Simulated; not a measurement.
A set of 12 reactions (group exchange), with CCSD(T)/CBS values in kJ/mol:

```
                                                                            reaction      ΔE
                                 `CC([SiH3])CCl` + `C=CC` → `C/C=C/CCl` + `CC[SiH3]`    -5.9
                       `C[Si](S)(Cl)Cl` + `O=CC1CO1` → `C[Si](S)(Cl)C=O` + `ClC1CO1`   168.8
                                `[CH3][Cd][CH3]` + `CCC` → `[CH3][Cd][CH](C)C` + CH₄    17.8
                                                 `CBCSC` + `COBO` → `CBBOC` + `CSCO`   251.1
                           `OC[SiH2]S` + `C=C[SiH2]CN` → `C=C[SiH2][SiH2]S` + `NCCO`   -14.9
           `[CH3][Al]([OH])[SiH2]F` + `COCOC` → `C[O][Al]([CH3])[OH]` + `COC[SiH2]F`  -157.6
                                    `OC(F)BCl` + `B[SiH2]F` → `B[SiH](F)BCl` + `OCF`     1.1
                                       `N[SiH](S)Cl` + `C=C` → `C=C[SiH](N)Cl` + H₂S    54.1
                               `CCCCCCCCCCS` + `CCCCC#N` → `CCCCCCCCCC#N` + `CCCCCS`    15.9
`[CH3][Al]([CH3])[SnH3]` + `[SiH3][SiH3]` → `[SiH3][SiH2][SnH3]` + `[CH3][AlH][CH3]`    15.0
                           `S[SiH2][SiH2]CCl` + `CSCO` → `OC[SiH2]CCl` + `CS[SiH2]S`   -76.5
         `[CH3][Al]([Cl])[O][SiH3]` + `[GaH3]` → `[CH3][Al]([Cl])[GaH2]` + `O[SiH3]`   137.5
```

Computed with an electronic-structure code on PBE0-D4/def2-TZVP structures; ΔE is electronic, products minus reactants. CCSD(T)/CBS adds triple-zeta CCSD(T) − MP2 to the extrapolated MP2 energy (def2 sets, frozen cores). This one scheme is used for every species. Functionals use def2-TZVPP. B3LYP here is the variant with VWN-RPA as its local correlation; programs differ in this. Elements past krypton have def2 core potentials. For Cd, Ga, Sn outer-core shells are correlated without core-valence functions, which leaves a few kJ/mol of doubt a bond. Scalar relativity is left out up to krypton. Each species was taken in one conformer, which may not be the lowest.

**Question.** Give the mean, mean absolute and largest difference (level minus CCSD(T)/CBS, kJ/mol) for: PBE-D4, r2SCAN-D4, PBE0-D4, B3LYP-D4, ωB97X-V, PBE0, SCS-MP2/def2-TZVPP, CCSD(T)/def2-TZVPP, HF/def2-QZVPP, MP2/def2-QZVPP, SCS-MP2/def2-QZVPP, HF/CBS(def2), MP2/CBS(def2), CCSD/CBS(def2). (Estimate.)

**Answer.** Computed: 
```
             level  mean  mean absolute  largest
            PBE-D4  -3.1            8.8     21.8
         r2SCAN-D4   0.0            2.2      4.5
           PBE0-D4  -1.2            5.5     16.1
          B3LYP-D4  -1.1            2.3     -5.9
           ωB97X-V   0.6            3.2      8.9
              PBE0   0.2            7.0     16.9
SCS-MP2/def2-TZVPP   1.1            3.5     12.2
CCSD(T)/def2-TZVPP   0.0            1.7      3.6
     HF/def2-QZVPP   6.5            8.8     23.2
    MP2/def2-QZVPP   0.9            5.2    -11.8
SCS-MP2/def2-QZVPP   1.2            3.9     11.7
      HF/CBS(def2)   6.5            8.9     23.6
     MP2/CBS(def2)   0.8            5.2    -12.7
    CCSD/CBS(def2)   0.9            1.5      3.2
```

The largest T1 diagnostic in the set is 0.014, for `O=CC1CO1` (customary mark 0.02).

CCSD(T)/CBS is a level of theory with its own doubt, and the functionals carry their triple-zeta basis error, so these figures describe this set and don't rank the functionals.

Wall times of runs on species here (3 to 33 atoms): PBE-D4/def2-TZVPP single point (47 runs), 0.2 to 17 s each on 2 to 11 threads, plus one NVIDIA H100 GPU for 5 of the runs; B3LYP-D4/def2-TZVPP single point (47 runs), 0.25 to 32 s each on 2 to 11 threads, plus one NVIDIA H100 GPU for 5 of the runs; wB97X-V/def2-TZVPP single point (47 runs), 0.45 to 18 s each on 2 to 11 threads, plus one NVIDIA H100 GPU for 5 of the runs; CCSD(T)/def2-QZVPP single point (6 runs), 4.8 to 30 s each on 2 threads, plus one NVIDIA H100 GPU for 3 of the runs; PBE0-D4/def2-TZVP relaxation (47 runs), 0.6 s to 2.9 min each on 2 to 11 threads, plus one NVIDIA H100 GPU for 6 of the runs; PBE0-D4/def2-TZVP vibrational analysis (38 runs), 1.7 s to 6.5 min each on 2 to 4 threads, plus one NVIDIA H100 GPU for 3 of the runs. They ran on various AMD EPYC, Arm Neoverse and Intel Xeon processors (where recorded). Some hosts and some GPUs were shared with other jobs. The program was a development build.
